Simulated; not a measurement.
Reaction (ligand exchange at a B–N bond): `C=NB(F)F` + CH₃SH → `CSB(F)F` + `C=N`

Computed with an electronic-structure code on PBE0-D4/def2-TZVP structures; ΔE is electronic, products minus reactants. CCSD(T)/CBS adds triple-zeta CCSD(T) − MP2 to the extrapolated MP2 energy (def2 sets, frozen cores). This one scheme is used for every species. Functionals use def2-TZVPP. Each species was taken in one conformer, which may not be the lowest.

`C=NB(F)F`:

```xyz
7

C     0.961   -0.731    0.414
N    -0.188   -0.252    0.350
B    -0.968    0.676   -0.352
F    -1.099    1.922    0.080
F    -1.690    0.306   -1.400
H     1.781   -0.424   -0.248
H     1.203   -1.498    1.156
```

CH₃SH:

Cartesian coordinates in Å:
```
C 0.232 0.209 -0.379
S 0.035 -0.300 1.342
H 0.252 -0.649 -1.050
H 1.194 0.718 -0.437
H -0.548 0.907 -0.681
H -1.165 -0.885 1.206
```

`CSB(F)F`:

```xyz
8

C    -0.398   -0.792    0.873
S    -1.070    0.485   -0.223
B     0.405    1.012   -1.090
F     0.321    1.962   -2.002
F     1.595    0.484   -0.855
H     0.069   -1.589    0.298
H    -1.242   -1.197    1.429
H     0.320   -0.365    1.569
```

`C=N`:

Cartesian coordinates in Å:
```
C 0.375 -0.100 0.040
N -0.679 0.471 0.429
H 0.472 -0.669 -0.892
H 1.269 -0.036 0.663
H -1.437 0.335 -0.241
```

CCSD(T)/CBS gives -3.2 kJ/mol.

Q: Another level gave +6.3 kJ/mol. Which?
A. RPA@PBE/def2-TZVPP
B. HF/def2-TZVPP
C. BHLYP-D4/def2-TZVPP
D. PBE/def2-TZVPP

A: C. BHLYP-D4 6.3, PBE -1.2, RPA@PBE/def2-TZVPP -5.2, HF/def2-TZVPP 11.5 kJ/mol.

Largest T1 diagnostic among the species: 0.013.

At CCSD(T), def2-SVP lies +5.3 kJ/mol from the extrapolated value and def2-TZVPP −0.1 kJ/mol. In def2-TZVPP, CCSD(T) changes the Hartree–Fock value by −14.8 kJ/mol (the triples alone add −3.2 kJ/mol) and MP2 changes it by −15.9 kJ/mol. Leaving LDA and LC-ωPBE aside and taking each functional with its dispersion term where it has one, the values, not all of them listed here, spread over 11.6 kJ/mol, from revPBE-D4 to CAM-B3LYP-D4. LDA lies +5.3 kJ/mol from PBE without D4.

CCSD(T)/CBS has its own doubt, a few kJ/mol and more with outer-core shells, so smaller differences from it don't rank the levels.

Wall-clock times of runs on species here (5 to 8 atoms): LC-wPBE/def2-TZVPP single point (2 runs), 0.4 to 2 s each on 2 to 4 threads; PBE-D4/def2-TZVPP single point (4 runs), 0.4 to 2.9 s each on 2 to 4 threads; CAM-B3LYP-D4/def2-TZVPP single point (4 runs), 0.45 to 3.6 s each on 2 to 4 threads; PBE0-D4/def2-TZVP vibrational analysis (4 runs), 7.5 to 74 s each on 2 to 4 threads, plus one NVIDIA H100 GPU for one of the runs. They ran on various AMD EPYC, Arm Neoverse and Intel Xeon processors (where recorded). Some hosts and some GPUs were shared, so the times are rough. The program was a development build.
